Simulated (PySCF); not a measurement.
Unknowns

PySCF 2.14.0 with density-fitted response routines calculation with shieldings: GIAO PBE0/pcSseg-1, J: B3LYP/pcJ-1 (spin–dipole term left out of most H,H and C,H couplings) and structure optimised with GFN2-xTB; one averaged value for each set of equivalent atoms, non-relativistic Hamiltonian, gas phase, one computed conformer.

δ = σ(ref) − σ, references computed at the same level: TMS for 1H, 13C. Multiplet labels drop J under 1 Hz and among equivalent protons, and merge close values. Unscaled 3J(H,H) run several per cent high. Splittings of carbon signals by F and P are missing where no couplings were computed. Where no couplings were computed, multiplicities follow the n + 1 count of equivalent neighbours, and m marks all less simple cases (inequivalent or close neighbours, rings, F or P nearby). One-bond C–F couplings are unscaled and too large by tens of Hz. Shifts are as computed. Against solution values, carbons near 30 ppm lie about +3 ppm off and those near 130 ppm about +5 ppm. Of 1211 compounds with measured shifts, 218 miss one by over three times the rms of a fit or turn the order of signals round; such compounds aren't used in these exercises.

Question: C₃H₁₀O₃Si₂. 1H NMR (500 MHz, computed): δ 5.12 (s, 3H), 4.60 (m, 2H), 4.41 (m, 2H), 4.38 (s, 1H), 2.01 (m, 1H), 1.39 (m, 1H). 13C{1H} NMR (computed): δ 68.6 (CH2), 35.5 (CH2). Give a structure.

Answer: `InChI=1S/C3H10O3Si2/c7-6-8-4-2-1-3-5-8/h8H,1-3H2,7H3`. The formula gives 1 degree of unsaturation (1 ring in the answer). 2 carbon signals for 3 carbons: some carbons are equivalent by symmetry or fast rotation. Carbon types of the structure: 3 × CH2, leaving 4 H on heteroatoms. δC 68.6: sp3 CH2 bonded to O; pulled downfield by the heteroatom. δC 35.5: sp3 CH2 in a ring; saturated and bonded to C and H only. δH 4.60, 4.41: hydrogen on an sp3 CH2 bonded to O; its carbon carries O, which withdraws density. δH 2.01, 1.39: hydrogen on an sp3 CH2 in a ring.

This is the structure that produced the data.

Question: C₄H₂F₃N. 1H NMR (400 MHz, computed): δ 4.37 (dt, J = 63.2, 1.3 Hz, 2H). 13C{1H} NMR (computed): δ 119.2 (C, dt, J = 29.7, 2.7 Hz), 73.5 (CH, m), 62.7 (C, dt, J = 310.3, 9.2 Hz). Give a structure.

Answer: `N#C[C@@]1(F)[C@H](F)[C@@H]1F`. Rings plus π bonds: 3 (1 ring in the answer). 3 carbon signals for 4 carbons: some carbons are equivalent by symmetry or fast rotation. Carbon types of the structure: 2 × C, 2 × CH, which accounts for all hydrogens. δC 119.2: nitrile carbon; typical of a nitrile. δC 73.5, 62.7: three-membered-ring carbon; the inductive effect lowers its shielding. δH 4.37: hydrogen on a three-membered-ring carbon; its carbon carries F, which withdraws density.

This is the structure that produced the data.

Question: C₄H₁₂NP₃. 1H NMR (300 MHz, computed): δ 3.35 (m, 6H), 2.77 (m, 2H), 2.73 (m, 2H), 2.02 (m, 2H). 13C{1H} NMR (computed): δ 48.8 (CH3), 40.7 (CH2), 24.7 (CH2). Give a structure.

Answer: `CN(C)/P=P/CCP`. 3 carbon signals for 4 carbons: some carbons are equivalent by symmetry or fast rotation. Carbon types of the structure: 2 × CH2, 2 × CH3, leaving 2 H on heteroatoms. δC 48.8: methyl carbon bonded to N; deshielded by the electronegative neighbour. δC 40.7, 24.7: sp3 CH2 bonded to P. δH 3.35: hydrogen on a methyl carbon bonded to N; its carbon carries N, hence the downfield position. δH 2.73: hydrogen on a phosphorus bonded to C.

This is the structure that produced the data.

Wall-clock times: B3LYP/pcJ-1 indirect spin-spin coupling (10 atoms), 43 s; PBE0/pcSseg-1 NMR shielding (3 runs, 10 to 20 atoms), 17 s to 1.8 min each. They ran on one thread of Arm Neoverse N1 or Arm Neoverse V1 (where recorded). The times give a sense of scale, and aren't a controlled comparison. Some hosts were shared with other jobs.
